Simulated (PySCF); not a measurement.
These compounds are isomers of formula C₇H₁₁P.

A. `CC=P1(C)C=CC=C1`
B. `C1P(/C=C\C)CC=C1`
C. `CC1=C(C)P1C1CC1`
D. `InChI=1S/C7H11P/c1-7(2)8-5-3-4-6-8/h3-4H,1,5-6H2,2H3`

Spectrum 1. 13C{1H} NMR (computed): δ 157.8 (C), 137.7 (CH), 135.1 (CH2), 37.7 (CH2), 23.6 (CH3).

Spectrum 2. 13C{1H} NMR (computed): δ 133.7 (C), 20.0 (CH), 15.0 (CH3), 3.2 (CH2).

Spectrum 3. 13C{1H} NMR (computed): δ 145.5 (CH), 140.2 (CH), 28.5 (CH), 13.1 (CH3), 12.9 (CH3).

Spectrum 4. 13C{1H} NMR (computed): δ 148.9 (CH), 140.6 (CH), 137.2 (CH), 39.6 (CH2), 21.1 (CH3).

[PySCF 2.14.0 with density-fitted response routines: structure optimised with GFN2-xTB; σ from GIAO-PBE0/pcSseg-1; a single conformation; no solvent model; one averaged value for each set of equivalent atoms; relativity neglected]

δ = σ(ref) − σ, references computed at the same level: 13C (σref 186.93) vs TMS. Splittings of carbon signals by F and P are missing where no couplings were computed. Shifts are as computed. Against solution values, carbons near 30 ppm lie about +3 ppm off and those near 130 ppm about +5 ppm. Of 1211 compounds with measured shifts, 218 miss one by over three times the rms of a fit or turn the order of signals round; such compounds aren't used in these exercises.

Question: Match each spectrum to its structure.

Answer: 1–D, 2–C, 3–A, 4–B.

- Spectrum 1 (D): 5 13C signals; δC 157.8 is a fully substituted alkene carbon; δC 137.7 is an alkene CH.
- Spectrum 2 (C): 4 13C signals; δC 133.7 is a fully substituted alkene carbon; δC 20.0 is a three-membered-ring carbon.
- Spectrum 3 (A): 5 13C signals; δC 145.5 is an alkene CH; δC 140.2 is an alkene CH.
- Spectrum 4 (B): 5 13C signals; δC 148.9 is an alkene CH; δC 140.6 is an alkene CH.

Run times: 4 timed runs behind this (PBE0/pcSseg-1 NMR shielding; inputs of 19 atoms) took 25 s to 1.7 min of wall time each, on one thread of Arm Neoverse V1 or Arm Neoverse V2 (where recorded). Some hosts were shared with other jobs.
